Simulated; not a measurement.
The gradient vanishes at this geometry of silanone.

```xyz
4

Si     0.0076    -0.0785    -0.4325
O     -0.2489     1.4641     0.1620
H     -1.0945    -0.9012     0.1514
H      1.3356    -0.4843     0.1190
```
Charge 0, spin multiplicity 3.

Problem. Minimum or saddle, according to frozen-core CCSD(T)/def2-TZVP, unrestricted?

Solution. Minimum. Vibrational wavenumbers (cm⁻¹): 479, 703, 849, 859, 2140, 2180. At this level the state lies 257.6 kJ/mol above the end found at multiplicity 1. At this point <S²> of the reference = 2.01.
